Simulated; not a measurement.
The numbers below are computed, except where a source is named.
Ionisation ladder of dubnium, from Db to Db2+. Each ion is in the ground configuration listed by NIST, and IE = E(next ion) - E(this ion). Level of theory: non-relativistic Kohn-Sham, TPSS, spin-polarised, spherical densities, point nucleus; open shells are filled with parallel spins first (spin-orbit coupling, left out, can overturn this in heavy ions); meta-GGA in the generalised Kohn-Sham scheme; relativity is left out, which matters for an element this heavy (a radial shooting solver on a logarithmic mesh with Libxc functionals).

species      configuration  E (hartree)  IE, Delta-SCF (eV)  <r> HOMO (bohr)  IE, NIST (eV)    kind  error (eV)
Db       [Rn] 5f14 6d3 7s2  -35129.7372               9.994             4.12            6.8  theory      +3.194
Db+      [Rn] 5f14 6d2 7s2  -35129.3700              12.733             3.57             14  theory      -1.267
Db2+     [Rn] 5f14 6d2 7s1  -35128.9020              20.004             3.27             23  theory      -3.096

Reference values: NIST Atomic Spectra Database (exp. = measured, semi-emp. = semi-empirical, theory = theoretical value adopted there). Errors are taken from the NIST values before rounding. The ionisation energy per charge of the ion left behind rises most, in proportion, at Db2+ ([Rn] 5f14 6d2 7s1), from 6.367 to 6.668 eV. Relativity is left out here, which matters for elements this heavy. Open shells are spherical and high-spin; term and fine-structure splittings are not resolved.

Cost: 4 timed runs behind this took 0.31 to 3.5 s of wall time each, on one thread (processor not recorded).
